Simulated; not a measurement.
Reactions of C5H2BClF6O3, SMILES `O[B-]1(Cl)OC(C(F)(F)F)=CC(C(F)(F)F)=[O+]1`.

Gas-phase electronic energies from the program, PBE0-D4/def2-TZVP geometries. CCSD(T)/CBS is the MP2 limit (def2-TZVPP, def2-QZVPP) plus CCSD(T) − MP2 in def2-TZVPP, frozen cores. This one scheme is used for every species, atoms too. Open shells (•) are unrestricted, without spin–orbit coupling. Spin–orbit coupling would lower the free atoms: a little for B, C, Cl, F, O. Elements past krypton have def2 core potentials. For Hf outer-core shells are correlated without core-valence functions, so the limit isn't a true one: a few kJ/mol of doubt a bond, and 10 to 20 or more in all where bonds break to atoms. Each species was taken in one conformer, which may not be the lowest.

```json
{"reaction": "`O[B-]1(Cl)OC(C(F)(F)F)=CC(C(F)(F)F)=[O+]1` + `[F][Al]([SH])[Cl]` → `OB(S)Cl` + `FC(F)(F)C1=CC(C(F)(F)F)=[O+][Al-]([F])([Cl])[O]1`", "MP2/CBS(def2) (kJ/mol)": "-98", "CCSD/CBS(def2) (kJ/mol)": "-103", "HF/CBS(def2) (kJ/mol)": "-122"}
{"reaction": "`O[B-]1(Cl)OC(C(F)(F)F)=CC(C(F)(F)F)=[O+]1` + `[NH2][Hf]([OH])([OH])[F]` → `F[B-]1(Cl)OC(C(F)(F)F)=CC(C(F)(F)F)=[O+]1` + `[NH2][Hf]([OH])([OH])[OH]`", "MP2/CBS(def2) (kJ/mol)": "26", "CCSD/CBS(def2) (kJ/mol)": "24", "HF/CBS(def2) (kJ/mol)": "23"}
{"reaction": "`O[B-]1(Cl)OC(C(F)(F)F)=CC(C(F)(F)F)=[O+]1` + `CB(F)CCl` → `OB(Cl)CCl` + `C[B-]1(F)OC(C(F)(F)F)=CC(C(F)(F)F)=[O+]1`", "MP2/CBS(def2) (kJ/mol)": "-46", "CCSD/CBS(def2) (kJ/mol)": "-47", "HF/CBS(def2) (kJ/mol)": "-42"}
{"reaction": "`O[B-]1(Cl)OC(C(F)(F)F)=CC(C(F)(F)F)=[O+]1` + HCl → `FC(F)(F)C1=CC(C(F)(F)F)=[O+][B-](Cl)(Cl)O1` + H₂O", "MP2/CBS(def2) (kJ/mol)": "24", "CCSD/CBS(def2) (kJ/mol)": "33", "HF/CBS(def2) (kJ/mol)": "48"}
{"reaction": "`O[B-]1(Cl)OC(C(F)(F)F)=CC(C(F)(F)F)=[O+]1` + H–F → `O[B-]1(F)OC(C(F)(F)F)=CC(C(F)(F)F)=[O+]1` + HCl", "MP2/CBS(def2) (kJ/mol)": "-45", "CCSD/CBS(def2) (kJ/mol)": "-59", "HF/CBS(def2) (kJ/mol)": "-82"}
{"reaction": "`O[B-]1(Cl)OC(C(F)(F)F)=CC(C(F)(F)F)=[O+]1` + H₂O → `O[B-]1(O)OC(C(F)(F)F)=CC(C(F)(F)F)=[O+]1` + HCl", "MP2/CBS(def2) (kJ/mol)": "-9", "CCSD/CBS(def2) (kJ/mol)": "-18", "HF/CBS(def2) (kJ/mol)": "-30"}
{"reaction": "`O[B-]1(Cl)OC(C(F)(F)F)=CC(C(F)(F)F)=[O+]1` + `[OH][Al]([F])[Cl]` → `FC(F)(F)C1=CC(C(F)(F)F)=[O+][Al-]([F])([Cl])[O]1` + `OB(O)Cl`", "MP2/CBS(def2) (kJ/mol)": "-133", "CCSD/CBS(def2) (kJ/mol)": "-144", "HF/CBS(def2) (kJ/mol)": "-173"}
{"reaction": "`O[B-]1(Cl)OC(C(F)(F)F)=CC(C(F)(F)F)=[O+]1` + `[OH][Al]([F])[F]` → `FC(F)(F)C1=CC(C(F)(F)F)=[O+][Al-]([F])([F])[O]1` + `OB(O)Cl`", "MP2/CBS(def2) (kJ/mol)": "-135", "CCSD/CBS(def2) (kJ/mol)": "-148", "HF/CBS(def2) (kJ/mol)": "-180"}
{"reaction": "`O[B-]1(Cl)OC(C(F)(F)F)=CC(C(F)(F)F)=[O+]1` + H–F → `F[B-]1(Cl)OC(C(F)(F)F)=CC(C(F)(F)F)=[O+]1` + H₂O", "MP2/CBS(def2) (kJ/mol)": "-26", "CCSD/CBS(def2) (kJ/mol)": "-31", "HF/CBS(def2) (kJ/mol)": "-40"}
{"reaction": "`O[B-]1(Cl)OC(C(F)(F)F)=CC(C(F)(F)F)=[O+]1` → B• + 5 C• + Cl• + 6 F• + 2 H• + 3 O•", "MP2/CBS(def2) (kJ/mol)": "8667", "CCSD/CBS(def2) (kJ/mol)": "8016", "HF/CBS(def2) (kJ/mol)": "5597"}
```

Q: Give the CCSD(T)/CBS values in the same order. (An estimate is asked.)

A: the program gave: -99, 25, -47, 31, -55, -16, -139, -143, -30, 8231 kJ/mol.

Largest T1 diagnostic: 0.015, for `O[B-]1(O)OC(C(F)(F)F)=CC(C(F)(F)F)=[O+]1`.

Wall-clock times of runs on species here (2 to 20 atoms): CCSD(T)/def2-QZVPP single point (4 runs), 0.75 to 3 s each on 2 threads, plus one NVIDIA H100 GPU for one of the runs; PBE0-D4/def2-TZVPP single point (20 runs), 0.15 to 10 s each on 2 to 11 threads, plus one NVIDIA H100 GPU for 8 of the runs; MP2/def2-QZVPP single point (16 runs), 2.7 to 43 s each on 2 to 11 threads, plus one NVIDIA H100 GPU for 9 of the runs; PBE0-D4/def2-TZVP relaxation (20 runs), 0.65 to 76 s each on 2 to 11 threads, plus one NVIDIA H100 GPU for 9 of the runs; PBE0-D4/def2-TZVP vibrational analysis (10 runs), 0.8 s to 4 min each on 2 to 4 threads; CCSD(T)/def2-TZVPP single point (20 runs), 0.25 s to 4.6 min each on 2 to 11 threads, plus one NVIDIA H100 GPU for 11 of the runs. They ran on various AMD EPYC and Arm Neoverse processors (where recorded). Some hosts and some GPUs were shared with other jobs. The program was a development build.
